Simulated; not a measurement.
Nudged elastic band run: BClFH$_{4}$N

Input:

```yaml
crystal:
  periodic: [false, false, false]
  atoms:
    - { symbol: B, position_ang: [-0.10865, -0.162802, -0.212844] }
    - { symbol: F, position_ang: [-0.128391, -0.231663, 1.137154] }
    - { symbol: H, position_ang: [0.947079, 0.014825, -0.765589] }
    - { symbol: "N", position_ang: [-1.299944, -0.311996, -0.906026] }
    - { symbol: H, position_ang: [-2.191154, -0.454509, -0.446973] }
    - { symbol: H, position_ang: [-1.348495, -0.260163, -1.913518] }
    - { symbol: Cl, position_ang: [-0.136668, 2.89256, 1.810099] }
    - { symbol: H, position_ang: [-0.059177, 1.604248, 1.849296] }
basis:
  gaussian: { orbitals: def2-SVP }
hamiltonian:
  xc: pbe0
neb:
  order_check: false
  images: 5
  f_tol: 0.05
  max_iterations: 60
  final_atoms:
    - { symbol: B, position_ang: [-0.10603253, 0.5490394, -0.46661] }
    - { symbol: F, position_ang: [-0.15323861, -0.02790638, 2.42298168] }
    - { symbol: H, position_ang: [0.95907189, 0.00410042, -0.55298246] }
    - { symbol: "N", position_ang: [-1.27538075, 0.00611894, -0.95989399] }
    - { symbol: H, position_ang: [-1.30174648, -0.91408381, -1.37904183] }
    - { symbol: H, position_ang: [-2.17532958, 0.46342606, -0.88522472] }
    - { symbol: Cl, position_ang: [-0.16599222, 2.1760891, 0.29212631] }
    - { symbol: H, position_ang: [-0.10675171, 0.83371627, 2.08024402] }
  initial_path:
    images:
      - { positions_ang: [[-0.10865, -0.162802, -0.212844], [-0.128391, -0.231663, 1.137154], [0.947079, 0.014825, -0.765589], [-1.299944, -0.311996, -0.906026], [-2.191154, -0.454509, -0.446973], [-1.348495, -0.260163, -1.913518], [-0.136668, 2.89256, 1.810099], [-0.059177, 1.604248, 1.849296]] }
      - { positions_ang: [[-0.07035035, -0.10671541, -0.13434996], [-0.09113403, -0.13042091, 1.32182021], [0.97961909, 0.00878563, -0.69649568], [-1.30835625, -0.22298543, -0.86044665], [-2.12206033, -0.59181244, -0.51359422], [-1.42468154, 0.07389399, -1.75345034], [-0.19166971, 2.61462771, 1.41278535], [-0.09676687, 1.44512686, 1.77533029]] }
      - { positions_ang: [[-0.03205071, -0.05062882, -0.05585592], [-0.05387707, -0.02917881, 1.50648642], [1.01215917, 0.00274626, -0.62740237], [-1.3167685, -0.13397486, -0.8148673], [-2.05296665, -0.72911588, -0.58021543], [-1.50086808, 0.40795098, -1.59338268], [-0.24667142, 2.33669541, 1.0154717], [-0.13435674, 1.28600572, 1.70136458]] }
      - { positions_ang: [[0.00624894, 0.00545777, 0.02263811], [-0.0166201, 0.07206328, 1.69115264], [1.04469926, -0.0032931, -0.55830905], [-1.32518075, -0.04496429, -0.76928795], [-1.98387298, -0.86641931, -0.64683665], [-1.57705462, 0.74200796, -1.43331502], [-0.30167314, 2.05876312, 0.61815804], [-0.17194662, 1.12688458, 1.62739887]] }
      - { positions_ang: [[-0.03117822, 0.18665164, -0.14044459], [-0.06215961, 0.03874006, 1.93509565], [1.0161568, -0.0008286, -0.55653352], [-1.30858075, -0.02793655, -0.8328233], [-1.75649748, -0.88230748, -0.89090504], [-1.77647961, 0.64914733, -1.25061825], [-0.25644617, 2.09787178, 0.5094808], [-0.15021498, 1.02916181, 1.77834725]] }
      - { positions_ang: [[-0.06860537, 0.36784552, -0.3035273], [-0.10769911, 0.00541684, 2.17903866], [0.98761434, 0.00163591, -0.55475799], [-1.29198075, -0.0109088, -0.89635865], [-1.52912198, -0.89819565, -1.13497344], [-1.97590459, 0.55628669, -1.06792148], [-0.21121919, 2.13698044, 0.40080356], [-0.12848334, 0.93143904, 1.92929564]] }
      - { positions_ang: [[-0.10603253, 0.5490394, -0.46661], [-0.15323861, -0.02790638, 2.42298168], [0.95907189, 0.00410042, -0.55298246], [-1.27538075, 0.00611894, -0.95989399], [-1.30174648, -0.91408381, -1.37904183], [-2.17532958, 0.46342606, -0.88522472], [-0.16599222, 2.1760891, 0.29212631], [-0.10675171, 0.83371627, 2.08024402]] }
```

Run as:

```bash
$ dft run input.yaml --threads 2 --pin off --max-ram 3072MiB --backend cpu --events-out ev --progress --plain --runs-dir out
```

Output, in part (warnings, iteration lines):

```
NEB end point (image 0): max|allowed force component| = 1.869e-2 eV/Å (the criterion of neb.relax_end_points is 1.000e-2)
NEB end point (image 6): max|allowed force component| = 2.758e-2 eV/Å (the criterion of neb.relax_end_points is 1.000e-2)
NEB iter   1: max|band force component| = 6.764e0 eV/Å  barrier→ = 3.5925 eV  barrier← = 3.0967 eV  Δτ_max = 0.2000 Å  (178 SCF iters)
NEB iter   2: max|band force component| = 1.742e0 eV/Å  barrier→ = 2.0360 eV  barrier← = 1.5402 eV  Δτ_max = 0.1987 Å  (143 SCF iters)
NEB iter   3: max|band force component| = 1.929e0 eV/Å  barrier→ = 1.7025 eV  barrier← = 1.2067 eV  Δτ_max = 0.0992 Å  (140 SCF iters)
NEB iter   4: max|band force component| = 8.436e-1 eV/Å  barrier→ = 1.6773 eV  barrier← = 1.1815 eV  Δτ_max = 0.0596 Å  (146 SCF iters)
NEB iter   5: max|band force component| = 5.383e-1 eV/Å  barrier→ = 1.6437 eV  barrier← = 1.1479 eV  Δτ_max = 0.0712 Å  (146 SCF iters)
NEB iter   6: max|band force component| = 7.108e-1 eV/Å  barrier→ = 1.5971 eV  barrier← = 1.1013 eV  Δτ_max = 0.0355 Å  (147 SCF iters)
NEB iter   7: max|band force component| = 6.805e-1 eV/Å  barrier→ = 1.5407 eV  barrier← = 1.0450 eV  Δτ_max = 0.0356 Å  (144 SCF iters)
NEB iter   8: max|band force component| = 8.386e-1 eV/Å  barrier→ = 1.4700 eV  barrier← = 0.9742 eV  CI = image 3  Δτ_max = 0.0714 Å  (136 SCF iters)
NEB iter   9: max|band force component| = 7.235e-1 eV/Å  barrier→ = 1.5566 eV  barrier← = 1.0608 eV  CI = image 3  Δτ_max = 0.1412 Å  (133 SCF iters)
NEB iter  10: max|band force component| = 1.056e0 eV/Å  barrier→ = 1.6583 eV  barrier← = 1.1625 eV  CI = image 3  Δτ_max = 0.0711 Å  (147 SCF iters)
NEB iter  11: max|band force component| = 1.149e0 eV/Å  barrier→ = 1.6546 eV  barrier← = 1.1588 eV  CI = image 3  Δτ_max = 0.1411 Å  (141 SCF iters)
NEB iter  12: max|band force component| = 6.966e-1 eV/Å  barrier→ = 1.5722 eV  barrier← = 1.0764 eV  CI = image 3  Δτ_max = 0.1369 Å  (143 SCF iters)
NEB iter  13: max|band force component| = 5.854e-1 eV/Å  barrier→ = 1.5408 eV  barrier← = 1.0450 eV  CI = image 3  Δτ_max = 0.1425 Å  (146 SCF iters)
NEB iter  14: max|band force component| = 9.188e-1 eV/Å  barrier→ = 1.4859 eV  barrier← = 0.9901 eV  CI = image 4  Δτ_max = 0.0703 Å  (144 SCF iters)
NEB iter  15: max|band force component| = 5.036e-1 eV/Å  barrier→ = 1.5424 eV  barrier← = 1.0466 eV  CI = image 4  Δτ_max = 0.0709 Å  (140 SCF iters)
NEB iter  16: max|band force component| = 2.614e-1 eV/Å  barrier→ = 1.5587 eV  barrier← = 1.0629 eV  CI = image 4  Δτ_max = 0.1297 Å  (149 SCF iters)
NEB iter  17: max|band force component| = 8.160e-1 eV/Å  barrier→ = 1.5638 eV  barrier← = 1.0680 eV  CI = image 4  Δτ_max = 0.0439 Å  (143 SCF iters)
NEB iter  18: max|band force component| = 3.541e-1 eV/Å  barrier→ = 1.5614 eV  barrier← = 1.0656 eV  CI = image 4  Δτ_max = 0.0652 Å  (143 SCF iters)
NEB iter  19: max|band force component| = 2.255e-1 eV/Å  barrier→ = 1.5593 eV  barrier← = 1.0636 eV  CI = image 4  Δτ_max = 0.0658 Å  (143 SCF iters)
NEB iter  20: max|band force component| = 2.634e-1 eV/Å  barrier→ = 1.5588 eV  barrier← = 1.0630 eV  CI = image 4  Δτ_max = 0.0658 Å  (136 SCF iters)
NEB iter  21: max|band force component| = 3.171e-1 eV/Å  barrier→ = 1.5586 eV  barrier← = 1.0628 eV  CI = image 4  Δτ_max = 0.0327 Å  (135 SCF iters)
NEB iter  22: max|band force component| = 3.060e-1 eV/Å  barrier→ = 1.5585 eV  barrier← = 1.0627 eV  CI = image 4  Δτ_max = 0.0326 Å  (135 SCF iters)
NEB iter  23: max|band force component| = 2.899e-1 eV/Å  barrier→ = 1.5585 eV  barrier← = 1.0627 eV  CI = image 4  Δτ_max = 0.0326 Å  (132 SCF iters)
NEB iter  24: max|band force component| = 2.261e-1 eV/Å  barrier→ = 1.5584 eV  barrier← = 1.0627 eV  CI = image 4  Δτ_max = 0.0325 Å  (132 SCF iters)
NEB iter  25: max|band force component| = 2.212e-1 eV/Å  barrier→ = 1.5584 eV  barrier← = 1.0626 eV  CI = image 4  Δτ_max = 0.0326 Å  (128 SCF iters)
NEB iter  26: max|band force component| = 2.211e-1 eV/Å  barrier→ = 1.5584 eV  barrier← = 1.0626 eV  CI = image 4  Δτ_max = 0.0163 Å  (129 SCF iters)
NEB iter  27: max|band force component| = 2.349e-1 eV/Å  barrier→ = 1.5584 eV  barrier← = 1.0626 eV  CI = image 4  Δτ_max = 0.0326 Å  (123 SCF iters)
NEB iter  28: max|band force component| = 2.094e-1 eV/Å  barrier→ = 1.5584 eV  barrier← = 1.0626 eV  CI = image 4  Δτ_max = 0.0652 Å  (128 SCF iters)
NEB iter  29: max|band force component| = 3.590e-1 eV/Å  barrier→ = 1.5584 eV  barrier← = 1.0626 eV  CI = image 4  Δτ_max = 0.0325 Å  (124 SCF iters)
NEB iter  30: max|band force component| = 3.323e-1 eV/Å  barrier→ = 1.5584 eV  barrier← = 1.0626 eV  CI = image 4  Δτ_max = 0.0651 Å  (129 SCF iters)
NEB iter  31: max|band force component| = 3.970e-1 eV/Å  barrier→ = 1.5584 eV  barrier← = 1.0626 eV  CI = image 4  Δτ_max = 0.1310 Å  (124 SCF iters)
NEB iter  32: max|band force component| = 5.749e-1 eV/Å  barrier→ = 1.5584 eV  barrier← = 1.0626 eV  CI = image 4  Δτ_max = 0.1238 Å  (120 SCF iters)
NEB iter  33: max|band force component| = 5.988e-1 eV/Å  barrier→ = 1.5584 eV  barrier← = 1.0626 eV  CI = image 4  Δτ_max = 0.1173 Å  (120 SCF iters)
NEB iter  34: max|band force component| = 3.537e-1 eV/Å  barrier→ = 1.5584 eV  barrier← = 1.0626 eV  CI = image 4  Δτ_max = 0.0777 Å  (120 SCF iters)
NEB iter  35: max|band force component| = 1.845e-1 eV/Å  barrier→ = 1.5584 eV  barrier← = 1.0626 eV  CI = image 4  Δτ_max = 0.1289 Å  (123 SCF iters)
NEB iter  36: max|band force component| = 7.879e-1 eV/Å  barrier→ = 1.5584 eV  barrier← = 1.0626 eV  CI = image 4  Δτ_max = 0.0658 Å  (119 SCF iters)
NEB iter  37: max|band force component| = 2.827e-1 eV/Å  barrier→ = 1.5584 eV  barrier← = 1.0626 eV  CI = image 4  Δτ_max = 0.1265 Å  (117 SCF iters)
NEB iter  38: max|band force component| = 4.473e-1 eV/Å  barrier→ = 1.5584 eV  barrier← = 1.0626 eV  CI = image 4  Δτ_max = 0.0590 Å  (117 SCF iters)
NEB iter  39: max|band force component| = 1.789e-1 eV/Å  barrier→ = 1.5584 eV  barrier← = 1.0626 eV  CI = image 4  Δτ_max = 0.0277 Å  (112 SCF iters)
NEB iter  40: max|band force component| = 2.252e-1 eV/Å  barrier→ = 1.5584 eV  barrier← = 1.0626 eV  CI = image 4  Δτ_max = 0.0620 Å  (120 SCF iters)
NEB iter  41: max|band force component| = 5.562e-1 eV/Å  barrier→ = 1.5584 eV  barrier← = 1.0626 eV  CI = image 4  Δτ_max = 0.0337 Å  (116 SCF iters)
NEB iter  42: max|band force component| = 3.013e-1 eV/Å  barrier→ = 1.5584 eV  barrier← = 1.0626 eV  CI = image 4  Δτ_max = 0.0403 Å  (106 SCF iters)
NEB iter  43: max|band force component| = 1.513e-1 eV/Å  barrier→ = 1.5584 eV  barrier← = 1.0626 eV  CI = image 4  Δτ_max = 0.0456 Å  (120 SCF iters)
NEB iter  44: max|band force component| = 3.542e-1 eV/Å  barrier→ = 1.5584 eV  barrier← = 1.0626 eV  CI = image 4  Δτ_max = 0.0159 Å  (113 SCF iters)
NEB iter  45: max|band force component| = 3.336e-1 eV/Å  barrier→ = 1.5584 eV  barrier← = 1.0626 eV  CI = image 4  Δτ_max = 0.0408 Å  (101 SCF iters)
NEB iter  46: max|band force component| = 2.891e-1 eV/Å  barrier→ = 1.5584 eV  barrier← = 1.0626 eV  CI = image 4  Δτ_max = 0.0163 Å  (119 SCF iters)
NEB iter  47: max|band force component| = 2.870e-1 eV/Å  barrier→ = 1.5584 eV  barrier← = 1.0626 eV  CI = image 4  Δτ_max = 0.0545 Å  (106 SCF iters)
NEB iter  48: max|band force component| = 3.927e-1 eV/Å  barrier→ = 1.5584 eV  barrier← = 1.0626 eV  CI = image 4  Δτ_max = 0.0276 Å  (119 SCF iters)
NEB iter  49: max|band force component| = 2.487e-1 eV/Å  barrier→ = 1.5584 eV  barrier← = 1.0626 eV  CI = image 4  Δτ_max = 0.0176 Å  (120 SCF iters)
NEB iter  50: max|band force component| = 2.962e-1 eV/Å  barrier→ = 1.5584 eV  barrier← = 1.0626 eV  CI = image 4  Δτ_max = 0.0153 Å  (97 SCF iters)
NEB iter  51: max|band force component| = 2.265e-1 eV/Å  barrier→ = 1.5584 eV  barrier← = 1.0626 eV  CI = image 4  Δτ_max = 0.0151 Å  (100 SCF iters)
NEB iter  52: max|band force component| = 2.153e-1 eV/Å  barrier→ = 1.5584 eV  barrier← = 1.0626 eV  CI = image 4  Δτ_max = 0.0651 Å  (105 SCF iters)
NEB iter  53: max|band force component| = 2.085e-1 eV/Å  barrier→ = 1.5584 eV  barrier← = 1.0626 eV  CI = image 4  Δτ_max = 0.0632 Å  (106 SCF iters)
NEB iter  54: max|band force component| = 1.753e-1 eV/Å  barrier→ = 1.5584 eV  barrier← = 1.0626 eV  CI = image 4  Δτ_max = 0.0297 Å  (112 SCF iters)
NEB iter  55: max|band force component| = 2.760e-1 eV/Å  barrier→ = 1.5584 eV  barrier← = 1.0626 eV  CI = image 4  Δτ_max = 0.0239 Å  (106 SCF iters)
NEB iter  56: max|band force component| = 3.030e-1 eV/Å  barrier→ = 1.5584 eV  barrier← = 1.0626 eV  CI = image 4  Δτ_max = 0.0182 Å  (113 SCF iters)
NEB iter  57: max|band force component| = 3.742e-1 eV/Å  barrier→ = 1.5584 eV  barrier← = 1.0626 eV  CI = image 4  Δτ_max = 0.0057 Å  (106 SCF iters)
NEB iter  58: max|band force component| = 3.486e-1 eV/Å  barrier→ = 1.5584 eV  barrier← = 1.0626 eV  CI = image 4  Δτ_max = 0.0277 Å  (95 SCF iters)
NEB iter  59: max|band force component| = 2.418e-1 eV/Å  barrier→ = 1.5584 eV  barrier← = 1.0626 eV  CI = image 4  Δτ_max = 0.0553 Å  (107 SCF iters)
NEB iter  60: max|band force component| = 2.933e-1 eV/Å  barrier→ = 1.5584 eV  barrier← = 1.0626 eV  CI = image 4  Δτ_max = 0.0124 Å  (119 SCF iters)
Error: NEB band did not converge after 60 iterations: max|band force component| = 2.93e-1 eV/Å (threshold 5.0e-2); raise `neb.max_iterations` in a new run, which can start from the last band evaluated (`neb.initial_path`, with `crystal.atoms` and `neb.final_atoms` set to its first and last images), …
```

It did not converge within its limit. The band didn't meet its force threshold, so its energies are provisional: the largest band force was still 0.29 eV/Å, and over the last iterations the top stayed at 1.56 eV. The orbitals stay closed-shell, which can raise the energy where a bond breaks towards radicals; this wasn't checked here.

Final band (atoms are numbered from 1 in the order of the input):

```csv
image,path coordinate (Å),energy (eV),B1–F2 (Å),Cl7–H8 (Å),B1–Cl7 (Å)
0,0.00,0.00,1.35,1.29,3.66
1,1.33,0.80,1.40,1.33,2.56
2,2.64,0.72,2.37,2.02,1.84
3,3.90,0.73,2.63,2.13,1.81
4,5.17,1.56,2.17,2.26,1.84
5,6.23,0.87,2.51,2.44,1.80
6,7.29,0.50,2.95,2.24,1.80
```

The run took 6.6 min on 2 threads of Arm Neoverse V1, on a shared host, peak memory 0.15 GiB.
